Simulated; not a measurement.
Calculated with an electronic-structure code (gas phase, PBE0-D4/def2-TZVP geometries, no zero-point term in ΔE). CBS: MP2 limit from def2 TZ/QZ plus the TZ coupled-cluster correction, frozen cores. This one scheme is used for every species. DFT in def2-TZVPP. One conformer a species, not always the lowest.

Reaction (substitution at a C–C bond): `CCC=O` + `[OH][Al]([F])[F]` → `CC[O][Al]([F])[F]` + `C=O`

```json
{"level": "PBE-QIDH", "ΔE (kJ/mol)": "85.3"}
{"level": "RPA@PBE/def2-TZVPP", "ΔE (kJ/mol)": "70.9"}
```

Question: What does CCSD(T)/CBS give? (Estimate.)

Answer: Computed: +82.2 kJ/mol. The listed levels differ from it by 3.1, -11.3 kJ/mol.

Largest T1 diagnostic among the species: 0.015.

In def2-TZVPP, CCSD(T) changes the Hartree–Fock value by +7.1 kJ/mol (the triples alone add +0.8 kJ/mol) and MP2 changes it by +13.8 kJ/mol. At CCSD(T), def2-SVP lies −18.4 kJ/mol from the extrapolated value and def2-TZVPP −2.6 kJ/mol. Leaving LDA and LC-ωPBE aside and taking each functional with its dispersion term where it has one, the values, not all of them listed here, spread over 12.5 kJ/mol, from BLYP-D4 to PBE-QIDH. LDA lies +3.6 kJ/mol from PBE without D4.

CCSD(T)/CBS has its own doubt, a few kJ/mol and more with outer-core shells, so smaller differences from it don't rank the levels.

Wall-clock times of runs on species here (4 to 11 atoms): BLYP-D4/def2-TZVPP single point (4 runs), 0.35 to 1.8 s each; PBE0-D4/def2-TZVP vibrational analysis (4 runs), 4 s to 2.4 min each. They ran on 2 to 4 threads of AMD EPYC 7R13 or Arm Neoverse V2 (where recorded). Some hosts were shared, and the program was a development build.
